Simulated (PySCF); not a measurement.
Job file and geometry (Å, from GFN2-xTB) of an NMR shielding run on SMILES O=[P@]1(C2CC2)CC=C([SiH3])C1, C$_{7}$H$_{13}$OPSi, GIAO PBE0/pcSseg-1 NMR shielding, non-relativistic, gas phase in PySCF; density fitting, a coarse starting grid and PySCF grid level 2 are the driver's defaults:

```
{"job": {"kind": "nmr", "xc": "PBE0", "basis": "pcSseg-1"}, "charge": 0, "multiplicity": 1}
O     -1.603629    -1.855559     1.029977
P     -0.702538    -0.923515     0.342870
C     -1.533145     0.510984    -0.407264
C     -2.899591     0.237163    -0.965284
C     -2.758820     0.999901     0.306452
C      0.382916    -1.603424    -0.986114
C      1.607725    -0.754577    -0.873682
C      1.791514    -0.061696     0.248497
Si     3.238858     1.079588     0.609148
C      0.722519    -0.239290     1.289725
H     -0.895787     1.227101    -0.908633
H     -3.204161     0.758126    -1.861150
H     -3.262306    -0.778409    -0.893629
H     -3.028535     0.490756     1.220732
H     -2.963963     2.060275     0.307588
H      0.591070    -2.652540    -0.751610
H     -0.073792    -1.563595    -1.976641
H      2.307276    -0.727086    -1.695766
H      4.158158     1.065137    -0.527471
H      2.711568     2.431134     0.824359
H      3.913188     0.623055     1.826111
H      1.016960    -0.982605     2.037159
H      0.479761     0.686062     1.814704
```

Q: What does the program print?

A: 
```
coarse grid: 20000 points
cycle   1  E = -979.6408538195  dE =  1.670e+00  |g| = 9.345e-01  |ddm| = 4.483e+00
cycle   2  E = -979.1204643425  dE =  5.204e-01  |g| = 1.844e+00  |ddm| = 3.422e+00
cycle   3  E = -979.8034456940  dE = -6.830e-01  |g| = 2.458e-01  |ddm| = 2.766e+00
cycle   4  E = -979.8166790955  dE = -1.323e-02  |g| = 8.152e-02  |ddm| = 3.244e-01
cycle   5  E = -979.8183098456  dE = -1.631e-03  |g| = 1.341e-02  |ddm| = 8.995e-02
cycle   6  E = -979.8183385203  dE = -2.867e-05  |g| = 7.596e-03  |ddm| = 1.846e-02
cycle   7  E = -979.8183523870  dE = -1.387e-05  |g| = 1.844e-03  |ddm| = 8.312e-03
cycle   8  E = -979.8183531781  dE = -7.911e-07  |g| = 6.087e-04  |ddm| = 2.304e-03
final grid: 183352 points
cycle   9  E = -979.8898153068  dE = -4.156e-05  |g| = 1.187e-02  |ddm| = 3.901e-02
cycle  10  E = -979.8897696871  dE =  4.562e-05  |g| = 1.905e-02  |ddm| = 2.831e-02
cycle  11  E = -979.8898463050  dE = -7.662e-05  |g| = 3.055e-03  |ddm| = 1.972e-02
cycle  12  E = -979.8898481201  dE = -1.815e-06  |g| = 1.712e-04  |ddm| = 2.788e-03
cycle  13  E = -979.8898481255  dE = -5.452e-09  |g| = 7.706e-05  |ddm| = 2.919e-04
cycle  14  E = -979.8898481267  dE = -1.180e-09  |g| = 2.943e-05  |ddm| = 9.783e-05
cycle  15  E = -979.8898481269  dE = -1.901e-10  |g| = 9.549e-06  |ddm| = 3.459e-05
converged SCF energy = -979.8898481269

GIAO shielding tensors (ppm)
atom      isotropic    diamagn.    paramagn.     s11        s22        s33       span
  0 O      248.803     394.065    -145.262    149.707    294.077    302.626    152.919
  1 P      269.806     964.860    -695.054    142.867    241.273    425.278    282.411
  2 C      177.811     252.664     -74.853    142.730    168.918    221.784     79.054
  3 C      184.588     255.597     -71.009    159.751    180.320    213.693     53.942
  4 C      184.339     253.686     -69.348    159.386    180.878    212.752     53.366
  5 C      149.387     259.041    -109.654    131.384    149.166    167.613     36.229
  6 C       38.449     255.989    -217.540    -77.080     51.260    141.167    218.247
  7 C       46.550     262.035    -215.485    -59.987     37.458    162.178    222.165
  8 Si     423.388     880.850    -457.462    384.332    417.596    468.237     83.905
  9 C      148.537     258.434    -109.897    128.409    147.293    169.910     41.501
 10 H       31.020      34.629      -3.609     23.637     30.124     39.298     15.661
 11 H       31.111      30.728       0.383     25.468     26.040     41.824     16.357
 12 H       30.819      31.297      -0.478     24.412     28.917     39.128     14.716
 13 H       30.754      31.291      -0.537     24.452     28.801     39.008     14.556
 14 H       31.087      30.688       0.399     25.550     25.986     41.726     16.176
 15 H       29.047      31.365      -2.317     25.610     26.566     34.965      9.356
 16 H       29.331      32.988      -3.658     25.582     28.862     33.548      7.966
 17 H       25.198      32.961      -7.763     22.611     25.273     27.709      5.098
 18 H       27.626      28.749      -1.123     24.137     26.171     32.570      8.433
 19 H       27.602      29.341      -1.740     24.136     26.600     32.070      7.934
 20 H       27.527      28.381      -0.854     24.144     25.776     32.662      8.518
 21 H       29.104      32.485      -3.380     25.399     27.321     34.593      9.195
 22 H       29.406      34.781      -5.375     25.724     29.900     32.593      6.869
```

Q: Turn these shieldings into chemical shifts. Scale: H2O for 17O (σref 336.08); H3PO4 for 31P (σref 318.38); 13C (σref 186.93), 29Si (σref 349.16), 1H (σref 31.72) against TMS (reference shieldings calculated alike).

A: Averaging equivalent atoms: O 0: 87.3; P 1: 48.6; C 6: 148.5; C 7: 140.4; C 9: 38.4; C 5: 37.5; C 2: 9.1; C 4: 2.6; C 3: 2.3; Si 8: -74.2; H 17: 6.52; H 18/19/20: 4.13; H 15: 2.67; H 21: 2.61; H 16: 2.39; H 22: 2.31; H 13: 0.96; H 12: 0.90; H 10: 0.70; H 14: 0.63; H 11: 0.61 ppm. Experimental scales use liquid or dissolved standards, which lie at an offset from isolated H2O (liquid H2O: subtract about 36 ppm) and H3PO4.

Size and cost of the density-fitted run: 249 basis functions, roughly 3 core-minutes.
